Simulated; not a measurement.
Values are calculated unless marked as measured or tabulated.
Species: Th. Configuration: [Rn] 6d4 (not the ground configuration). Code: a radial shooting solver on a logarithmic mesh with Libxc functionals. Model: scalar-relativistic Kohn-Sham, r2SCAN, spin-polarised, spherical densities, finite nucleus; open shells are filled with parallel spins first (spin-orbit coupling, left out, can overturn this in heavy ions); meta-GGA in the generalised Kohn-Sham scheme; Fermi nuclear charge, rms radius 5.7848 fm.

Normalised radial functions P(r) = r R(r), r in bohr:

```
   r/bohr * 6p up, o 6p down (the largest magnitude, 0.87, reaches the edge; | marks zero, & curves that meet)
 0.001438                             &
 0.001688                             &
 0.001965                             &
 0.002306                             &
 0.002706                             &
 0.003176                             &
 0.003697                             &
 0.004339                             |&
 0.005091                             |&
 0.005927                             |&
 0.006956                             |&
 0.008162                             |*o
 0.009502                             | &
  0.01115                             | &
  0.01309                             |  &
  0.01523                             |  &
  0.01788                             |   &
  0.02098                             |   &
  0.02442                             |    &
  0.02866                             |    &
  0.03363                             |    &
  0.03916                             |   &
  0.04595                             |  &
  0.05392                             | &
  0.06277                             &
  0.07367                          &  |
  0.08645                        &    |
   0.1014                      o*     |
   0.1181                      o*     |
   0.1386                        &    |
   0.1626                           & |
   0.1893                             | &
   0.2222                             |      &
   0.2607                             |        &
   0.3035                             |        &
   0.3562                             |    &
    0.418                           & |
   0.4866                    o*       |
   0.5711               o*            |
   0.6702               &             |
   0.7802                   o*        |
   0.9156                            &|
    1.074                             |         &
    1.251                             |                  &
    1.468                             |                        *o
    1.723                             |                         *o
    2.005                             |                       *o
    2.353                             |                  o*
    2.762                             |            o*
    3.241                             |       o*
    3.773                             |   o*
    4.427                             | &
    5.195                             |&
    6.048                             &
    7.098                             &
    8.329                             &
    9.697                             &
    11.38                             &
```

6p up: eigenvalue -22.330 eV, 4 radial nodes at r = 0.0613, 0.174, 0.403, 0.927 bohr, <r> = 1.93 bohr, 90 % of the charge inside 2.79 bohr. 6p down: eigenvalue -21.002 eV, 4 radial nodes at r = 0.0613, 0.174, 0.403, 0.926 bohr, <r> = 1.87 bohr, 90 % of the charge inside 2.69 bohr.

Run time: the calculation behind this needed 0.35 s (wall time) on one thread (processor not recorded).
